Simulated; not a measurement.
WCp(CF3)(CO)3 (C₉H₅F₃O₃W), relaxed as a singlet with RKS PBE-D4/def2-SVP, starting from the GFN2-xTB geometry. Force threshold 0.03 eV/Å.

In the def2 sets W takes a core potential; there is no spin–orbit coupling.

Start:

```xyz
21

W     0.363    0.088    0.248
C    -1.356   -1.132    1.199
C    -0.594   -2.011    0.379
C    -0.725   -1.577   -0.965
C    -1.574   -0.444   -0.974
C    -1.954   -0.158    0.360
H    -1.570   -1.279    2.250
H    -0.136   -2.937    0.703
H    -0.382   -2.112   -1.842
H    -1.971    0.038   -1.858
H    -2.701    0.566    0.658
C     0.492    1.573   -1.277
F     1.529    2.438   -1.258
F    -0.626    2.348   -1.289
F     0.525    0.993   -2.506
C     2.194   -0.177   -0.478
O     3.252   -0.396   -0.853
C     1.668   -0.120    1.725
O     2.458   -0.193    2.558
C     0.518    1.780    1.281
O     0.590    2.713    1.939
```

(1) Estimate the energy that the relaxation releases and the steps that it takes.

(2) Does the start keep its bonding?

(3) Predict the relaxed structure.

Results:

(1) 48.6 kJ/mol, in 7 steps; 41 s on 4 threads of Arm Neoverse V1 on a shared host. No frequencies were taken in this run, so the end may be a saddle point.

(2) By distances, no bond broke or formed. The bond that changes most is W1–C12, from 2.13 to 2.28 Å (atoms count from 1).

(3) 
```xyz
21

W     0.398    0.080    0.289
C    -1.354   -1.150    1.245
C    -0.582   -2.045    0.419
C    -0.726   -1.622   -0.944
C    -1.583   -0.475   -0.958
C    -1.971   -0.180    0.387
H    -1.476   -1.217    2.332
H    -0.012   -2.915    0.766
H    -0.271   -2.093   -1.823
H    -1.875    0.094   -1.848
H    -2.630    0.639    0.699
C     0.494    1.652   -1.355
F     1.542    2.513   -1.317
F    -0.636    2.433   -1.360
F     0.531    1.065   -2.597
C     2.186   -0.204   -0.575
O     3.202   -0.445   -1.089
C     1.614   -0.282    1.841
O     2.311   -0.505    2.748
C     0.440    1.831    1.268
O     0.397    2.825    1.871
```
Bond lengths: 9 × C–W 2.00 to 2.41 Å; 5 × C–C 1.43 to 1.44 Å; 3 × C–O 1.16 to 1.17 Å; 3 × C–F 1.36 to 1.37 Å; 5 × C–H 1.10 Å.
